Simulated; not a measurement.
Relaxation of TaF4 (multiplicity 2). Method: PBE0/def2-TZVP with def2 ECPs, unrestricted.

Input:
```yaml
crystal:
  periodic: [false, false, false]
  atoms:
    - { symbol: Ta, position_ang: [0.0027, 0.0003, 0.0095] }
    - { symbol: F, position_ang: [0.5169, 1.1833, -1.2842] }
    - { symbol: F, position_ang: [0.095, -1.2516, 1.2951] }
    - { symbol: F, position_ang: [-0.4582, -1.2743, -1.2184] }
    - { symbol: F, position_ang: [-0.1564, 1.3424, 1.1981] }
basis:
  gaussian: { orbitals: def2-TZVP }
hamiltonian:
  xc: pbe0
magnetization:
  spin_polarized: true
  initial_magnetization: 1
relax:
  f_tol: 0.004
  max_steps: 150
  escape_saddle: false
```

Output:

```
[...]
integrals: 0.07 GiB planned
1032 factors; their error is unknown
mean field: 0.89 GiB planned
mean field evaluation 1: about -12412.4644 eV, gradient 5.0e1 eV
mean field evaluation 2: about -12382.6211 eV, gradient 1.1e2 eV
mean field evaluation 4: about -12419.7254 eV, gradient 2.4e0 eV
mean field evaluation 8: about -12419.7433 eV, gradient 4.4e-2 eV
mean field evaluation 16: about -12419.7943 eV, gradient 7.2e-5 eV
mean field -12419.79425471 eV, -456.4190204216 hartree, gradient 3.1e-5 eV, S^2 0.752016; 0 other end points of the search recorded, 0 dependent functions left out
the calculation of the forces begins
reference -12419.79429290 eV, -456.4190218252 hartree; 25, 24 occupied and 139, 140 virtual orbitals, 1032 factors
relax step   1: F+E_penalty+E_count = -12419.79425471 eV  Δ(F+E_penalty+E_count) = +0.000e0 eV  max|allowed force component| = 2.124e0 eV/Å  Δτ_max = 0.0000 Å  (31 SCF iters, accepted)
these checks for a lower state are left out or cut short: starts, cluster_reference, orbital_swaps, neighbouring_geometries, increment
integrals: 0.07 GiB planned
1032 factors; their error is unknown
mean field: 0.88 GiB planned
mean field -12420.16764234 eV, -456.4327421640 hartree, gradient 1.4e-5 eV, S^2 0.751950; 0 other end points of the search recorded, 0 dependent functions left out
the calculation of the forces begins
reference -12420.16767985 eV, -456.4327435426 hartree; 25, 24 occupied and 139, 140 virtual orbitals, 1032 factors
relax step   2: F+E_penalty+E_count = -12420.16764234 eV  Δ(F+E_penalty+E_count) = -3.734e-1 eV  max|allowed force component| = 3.481e-1 eV/Å  Δτ_max = 0.1277 Å  (39 SCF iters, accepted)
these checks for a lower state are left out or cut short: starts, cluster_reference, orbital_swaps, neighbouring_geometries, increment
integrals: 0.07 GiB planned
1032 factors; their error is unknown
mean field: 0.88 GiB planned
mean field evaluation 32: about -12420.2857 eV, gradient 8.5e-4 eV
mean field -12420.28574868 eV, -456.4370824919 hartree, gradient 1.6e-5 eV, S^2 0.751593; 0 other end points of the search recorded, 0 dependent functions left out
the calculation of the forces begins
reference -12420.28578958 eV, -456.4370839952 hartree; 25, 24 occupied and 139, 140 virtual orbitals, 1032 factors
relax step   3: F+E_penalty+E_count = -12420.28574868 eV  Δ(F+E_penalty+E_count) = -1.181e-1 eV  max|allowed force component| = 1.320e-1 eV/Å  Δτ_max = 0.1600 Å  (36 SCF iters, accepted)
these checks for a lower state are left out or cut short: starts, cluster_reference, orbital_swaps, neighbouring_geometries, increment
integrals: 0.07 GiB planned
1032 factors; their error is unknown
mean field: 0.88 GiB planned
mean field -12420.29657628 eV, -456.4374803989 hartree, gradient 1.3e-5 eV, S^2 0.751507; 0 other end points of the search recorded, 0 dependent functions left out
the calculation of the forces begins
reference -12420.29661836 eV, -456.4374819452 hartree; 25, 24 occupied and 139, 140 virtual orbitals, 1032 factors
relax step   4: F+E_penalty+E_count = -12420.29657628 eV  Δ(F+E_penalty+E_count) = -1.083e-2 eV  max|allowed force component| = 3.228e-2 eV/Å  Δτ_max = 0.0581 Å  (38 SCF iters, accepted)
these checks for a lower state are left out or cut short: starts, cluster_reference, orbital_swaps, neighbouring_geometries, increment
integrals: 0.07 GiB planned
1032 factors; their error is unknown
mean field: 0.88 GiB planned
mean field -12420.29663647 eV, -456.4374826107 hartree, gradient 1.1e-5 eV, S^2 0.751511; 0 other end points of the search recorded, 0 dependent functions left out
the calculation of the forces begins
reference -12420.29667842 eV, -456.4374841525 hartree; 25, 24 occupied and 139, 140 virtual orbitals, 1032 factors
relax step   5: F+E_penalty+E_count = -12420.29663647 eV  Δ(F+E_penalty+E_count) = -6.019e-5 eV  max|allowed force component| = 1.710e-2 eV/Å  Δτ_max = 0.0030 Å  (34 SCF iters, accepted)
these checks for a lower state are left out or cut short: starts, cluster_reference, orbital_swaps, neighbouring_geometries, increment
integrals: 0.07 GiB planned
1032 factors; their error is unknown
mean field: 0.88 GiB planned
mean field -12420.29668144 eV, -456.4374842635 hartree, gradient 1.1e-5 eV, S^2 0.751510; 0 other end points of the search recorded, 0 dependent functions left out
the calculation of the forces begins
reference -12420.29672343 eV, -456.4374858066 hartree; 25, 24 occupied and 139, 140 virtual orbitals, 1032 factors
relax step   6: F+E_penalty+E_count = -12420.29668144 eV  Δ(F+E_penalty+E_count) = -4.497e-5 eV  max|allowed force component| = 2.821e-4 eV/Å  Δτ_max = 0.0020 Å  (34 SCF iters, accepted)
integrals: 0.07 GiB planned
1032 factors; their error is unknown
mean field: 0.88 GiB planned
mean field evaluation 64: about -12420.2441 eV, gradient 7.5e-2 eV
mean field -12420.29668144 eV, -456.4374842635 hartree, gradient 2.0e-5 eV, S^2 0.751510; 1 other end points of the search recorded, 0 dependent functions left out
the calculation of the forces begins
reference -12420.29672343 eV, -456.4374858066 hartree; 25, 24 occupied and 139, 140 virtual orbitals, 1032 factors
Total energy: -12420.29672343 eV, -456.4374858066 hartree
Atom 0 at    -0.000004     0.000024     0.000038 Å, force     0.000010    -0.000028    -0.000147 eV/Å
Atom 1 at     0.826986     1.095749    -1.260547 Å, force    -0.000062    -0.000216     0.000001 eV/Å
Atom 2 at     0.425055    -1.269468     1.296700 Å, force    -0.000013     0.000282     0.000076 eV/Å
Atom 3 at    -0.767884    -1.184895    -1.216486 Å, force     0.000057     0.000238    -0.000009 eV/Å
Atom 4 at    -0.484154     1.358689     1.180395 Å, force     0.000009    -0.000276     0.000079 eV/Å
Dipole moment:    -0.000003     0.000008     0.000029 e Å
```

Vibrations at the relaxed geometry, end of the output:

```
1032 factors; their error is unknown
mean field: 0.87 GiB planned
mean field evaluation 224: about -12420.2967 eV, gradient 2.2e-5 eV
mean field -12420.29668858 eV, -456.4374845260 hartree, gradient 2.1e-6 eV, S^2 0.751509; 0 other end points of the search recorded, 0 dependent functions left out
the calculation of the forces begins
reference -12420.29673054 eV, -456.4374860677 hartree; 25, 24 occupied and 139, 140 virtual orbitals, 1032 factors
Total energy: -12420.29677014 eV, -456.4374875229 hartree
Atom 0 at    -0.000004     0.000024     0.000038 Å, force     0.000009    -0.000040     0.000009 eV/Å
Atom 1 at     0.826986     1.095749    -1.260547 Å, force     0.000515    -0.000449     0.000193 eV/Å
Atom 2 at     0.425055    -1.269468     1.296700 Å, force     0.000579     0.000457    -0.000172 eV/Å
Atom 3 at    -0.767884    -1.184895    -1.216486 Å, force    -0.000526     0.000492     0.000146 eV/Å
Atom 4 at    -0.484154     1.358689     1.180395 Å, force    -0.000577    -0.000460    -0.000177 eV/Å
Dipole moment:    -0.000003     0.000008     0.000029 e Å
Vibrations: 155.33 155.63 164.48 164.51 234.91 667.10 680.18 680.19 708.52 cm⁻¹, zero-point energy 0.223844 eV
```

Outcome: the intended bonds are there, in a shape that is four-coordinate with largest angles of 140° and 140°; minimum. Spin–orbit coupling is left out, which matters for heavy atoms. No other multiplicity that converged ends lower. <S²> = 0.75. Bonds are judged by distance (1.2 times the sum of covalent radii, 1.32 for bridging hydrogen, 1.5 where pieces are held stiffly; atoms across a flat four-ring of two O, N, S or halogen bridges, and doubly bridged s-block atoms, are not joined).
